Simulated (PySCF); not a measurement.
Run record: geometry optimisation, `C#CC[P@@](C)(=O)O`.

Method: HF/6-31G* geometry optimisation, gas phase (PySCF 2.14.0). Start geometry: GFN2-xTB. The input is one job of a driver script: a line of settings, then coordinates in Å.

Input:
```
{"job": {"xc": "HF", "basis": "6-31G*", "grid": 1, "kind": "geom"}, "charge": 0, "multiplicity": 1}
C      2.145282    -0.160033     1.475173
C      1.674733     0.312518     0.481445
C      1.059342     0.862216    -0.697259
P     -0.697726     0.314640    -0.837061
C     -1.487754     0.736065     0.754640
O     -1.381740     0.773704    -2.052811
O     -0.605756    -1.295901    -0.785190
H      2.575601    -0.571302     2.338608
H      1.576055     0.529856    -1.602157
H      1.067003     1.954440    -0.671892
H     -1.464457     1.813596     0.890435
H     -2.521814     0.402237     0.717119
H     -0.963788     0.245193     1.568138
H     -0.975660    -1.637678    -1.601354
```

Output:
```
step   0  E = -645.97902519  max force = 0.035535
step   1  E = -645.98136614  max force = 0.003653
step   2  E = -645.98152825  max force = 0.001501
step   3  E = -645.98155736  max force = 0.000627
step   4  E = -645.98157118  max force = 0.000440
optimisation converged
```

Energies in Eh; «max force» is the largest Cartesian gradient component in Eh/bohr.

Q: How much energy does the optimisation release, in kcal/mol?

A: E(step 0) − E(last step) = 0.002546 Eh, which is 1.6 kcal/mol.

Q: Give the first gradient maximum in eV/Å.

A: With 1 Eh/bohr = 51.422 eV/Å, 1.827 eV/Å.

Summary of the converged run: final energy -645.98157 Eh after 4 steps; dipole 2.60 D.

Q: Where do the atoms end?

A: 0.086 Å rms from the input after alignment:
```
atom  x, y, z in Å
C1     2.2643   -0.1378    1.4860
C2     1.7201    0.2892    0.5217
C3     1.0336    0.8164   -0.6602
P4    -0.7139    0.3174   -0.8285
C5    -1.5345    0.7333    0.7203
O6    -1.3235    0.8606   -2.0440
O7    -0.6687   -1.2873   -0.8048
H8     2.7511   -0.5221    2.3415
H9     1.5376    0.4956   -1.5665
H10    1.0587    1.9020   -0.6574
H11   -1.4932    1.8044    0.8826
H12   -2.5744    0.4349    0.6537
H13   -1.0717    0.2266    1.5575
H14   -0.9861   -1.6537   -1.6240
```

Time: 9.8 s; peak memory 0.53 GiB. Hardware: Intel Xeon 6975P-C, one thread, shared host with 192 logical CPUs at a one-minute load of 51.
Labels such as C1 count atoms from 1, the log's own numbers from 0.
